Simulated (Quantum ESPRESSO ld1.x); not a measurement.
The einsteinium ion Es29+, configuration [Xe] 4f14 5d2. Method: Dirac Kohn-Sham, PBE, spin-unpolarised, spherical densities, point nucleus; open shells fill j = l - 1/2 first; computed with ld1.x of Quantum ESPRESSO 7.5. Some entries of the table are withheld. Estimate them.

orbital,occ.,eigenvalue (eV),<r> (bohr),r(max) (bohr)
1s1/2,2,-139797,0.01216,0.007033
2s1/2,2,-27527.8,0.05020,(1)
2p1/2,2,-26617.5,0.04023,0.03012
2p3/2,4,-21059.1,0.05148,0.04002
3s1/2,2,-7706.39,0.1312,0.1224
3p1/2,2,-7296.55,0.1227,0.1128
3p3/2,4,-5988.22,0.1428,0.1322
3d3/2,4,-5366.31,0.1225,0.1010
3d5/2,6,-5113.18,0.1283,0.1061
4s1/2,2,-2618.35,0.2821,0.2708
4p1/2,2,-2430.22,0.2792,0.2661
4p3/2,4,-2071.81,0.3167,0.3025
4d3/2,4,-1780.95,0.3097,0.2888
4d5/2,6,-1716.45,0.3203,0.2988
4f5/2,6,-1334.52,0.3011,0.2486
4f7/2,8,-1316.37,0.3061,0.2529
5s1/2,2,-1156.12,0.5500,0.5401
5p1/2,2,(2),0.5610,0.5488
5p3/2,4,(3),0.6202,0.6111
5d3/2,2,-843.970,0.6453,(4)
5d5/2,0,-824.815,0.6609,(5)

Answer. 
(1) 2s1/2 r(max) (bohr): 0.04315
(2) 5p1/2 eigenvalue (eV): -1075.39
(3) 5p3/2 eigenvalue (eV): -966.701
(4) 5d3/2 r(max) (bohr): 0.6311
(5) 5d5/2 r(max) (bohr): 0.6478

Cost: the run behind this needed 0.84 s of wall time on one thread of Intel Xeon at 2.6 GHz. The host was shared with other jobs, which can slow a run.
